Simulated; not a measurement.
A set of 12 reactions (substitution), with CCSD(T)/CBS values in kJ/mol:

```tsv
reaction	ΔE
`C[CH](C)[SbH2]` + `O[AsH][SiH3]` → `CO[AsH][SiH3]` + `C[CH2][SbH2]`	53.0
`COCC=O` + `N=CBr` → `C/N=C\Br` + `O=CCO`	-54.4
`FC1CO1` + HBr → `BrC1CO1` + H–F	-10.3
`[SiH3]O[CH2][ZnH]` + CH₃OH → `CO[CH2][ZnH]` + `O[SiH3]`	-17.3
`[CH3][Ge]([OH])([OH])[OH]` + `N=CCl` → `C/N=C/Cl` + `[OH][GeH]([OH])[OH]`	68.3
`C=CC1=CC1` + `CC(O)F` → `C=COC(C)F` + `C1=CC1`	61.7
`OB([SiH3])OCF` + `[OH][SnH3]` → `FC[O][SnH3]` + `OB(O)[SiH3]`	-11.9
`C=C=C(F)BC` + HCl → `C=C=C(F)Cl` + `BC`	117.6
`F[CH2][AlH2]` + `BN[SiH3]` → `BN([SiH3])[CH2][AlH2]` + H–F	-62.7
`ClC1CCO1` + H–F → `FC1CCO1` + HCl	0.3
`CSB(C)O` + `[OH][SnH2][Br]` → `C[O][SnH2][Br]` + `CB(O)S`	45.7
`BB(C)CC` + `FC1NCO1` → `CN1COC1F` + `BBCC`	62.0
```

Calculated with an electronic-structure code (gas phase, PBE0-D4/def2-TZVP geometries, no zero-point term in ΔE). CCSD(T)/CBS adds triple-zeta CCSD(T) − MP2 to the extrapolated MP2 energy (def2 sets, frozen cores). This one scheme is used for every species. Double bonds are as drawn, so ΔE can hold a change between cis and trans. Functionals use def2-TZVPP. B3LYP here is the variant with VWN-RPA as its local correlation; programs differ in this. def2 core potentials past Kr. For As, Br, Ge, Sb, Sn outer-core shells are correlated without core-valence functions, which leaves a few kJ/mol of doubt a bond. Scalar relativity is left out up to krypton. Each species was taken in one conformer, which may not be the lowest. Close contacts that the SMILES don't draw, and that count in the energies: H···Al 1.95 Å in `BN([SiH3])[CH2][AlH2]`.

Task: Give the mean, mean absolute and largest difference (level minus CCSD(T)/CBS, kJ/mol) for: PBE0-D4, B3LYP-D4, ωB97M-V, B2PLYP, PBE, r2SCAN, PBE0, MP2/def2-TZVPP, SCS-MP2/def2-TZVPP, CCSD(T)/def2-TZVPP, MP2/def2-QZVPP, SCS-MP2/def2-QZVPP, HF/CBS(def2), CCSD/CBS(def2). (Best estimate.)

Result: Computed: 
```
             level  mean  mean absolute  largest
           PBE0-D4  -0.5            3.5      8.4
          B3LYP-D4  -0.5            5.7     17.4
           ωB97M-V   0.3            5.0     13.4
            B2PLYP  -0.1            5.4     20.2
               PBE  -1.2            6.3     16.7
            r2SCAN  -0.4            5.2     13.4
              PBE0  -0.3            5.3     13.7
    MP2/def2-TZVPP  -0.4            3.4     -7.6
SCS-MP2/def2-TZVPP  -0.6            2.7      5.5
CCSD(T)/def2-TZVPP  -0.6            2.4     -6.4
    MP2/def2-QZVPP   0.0            4.6     -9.9
SCS-MP2/def2-QZVPP  -0.2            2.1     -4.5
      HF/CBS(def2)   1.8           14.9     49.0
    CCSD/CBS(def2)   0.6            1.9      6.9
```

The largest T1 diagnostic in the set is 0.014, for `[SiH3]O[CH2][ZnH]` (customary mark 0.02).

CCSD(T)/CBS is a level of theory with its own doubt, and the functionals carry their triple-zeta basis error, so these figures describe this set and don't rank the functionals.

Wall times of runs on species here (2 to 15 atoms): PBE0-D4/def2-TZVPP single point (45 runs), 0.15 to 10 s each on 2 to 4 threads; CCSD(T)/def2-QZVPP single point (7 runs), 0.75 s to 1.9 min each on 2 to 4 threads, plus one NVIDIA H100 GPU for 2 of the runs; B97M-V/def2-TZVPP single point (39 runs), 0.45 to 19 s each on 2 to 4 threads; MP2/def2-QZVPP single point (34 runs), 4.3 to 55 s each on 2 to 4 threads, plus one NVIDIA H100 GPU for one of the runs; PBE0-D4/def2-TZVP relaxation (45 runs), 0.65 s to 2.6 min each on 2 to 4 threads; PBE0-D4/def2-TZVP vibrational analysis (39 runs), 1.2 s to 13 min each on 2 to 4 threads. They ran on various AMD EPYC, Arm Neoverse and Intel Xeon processors (where recorded). Some hosts and some GPUs were shared with other jobs. The program was a development build.
